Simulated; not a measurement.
Species: NO, charge -1, multiplicity 3. 
Geometry from a B3LYP-D3(BJ)/def2-TZVP optimisation:
```
N
O 1 1.2666
```
Charge -1, spin multiplicity 3.

Basis-set convergence of Hartree-Fock and CCSD correlation energies (hartree) with the program. Cores are frozen in MP2, double hybrids, RPA and coupled cluster. Open shells: UHF or UKS. Spin-orbit coupling is left out. No relativistic terms.

| basis | functions | E(HF) | E(corr, CCSD) |
|---|---|---|---|
| def2-SVPD | 43 | -129.13558 | -0.34040 |
| def2-TZVPPD | 77 | -129.28829 | -0.41069 |
| def2-QZVPPD | 129 | (withheld) | (withheld) |

Problem. Some entries are withheld; supply them.

Solution. 
- def2-QZVPPD, E(HF): -129.29402
- def2-QZVPPD, E(corr, CCSD): -0.43770
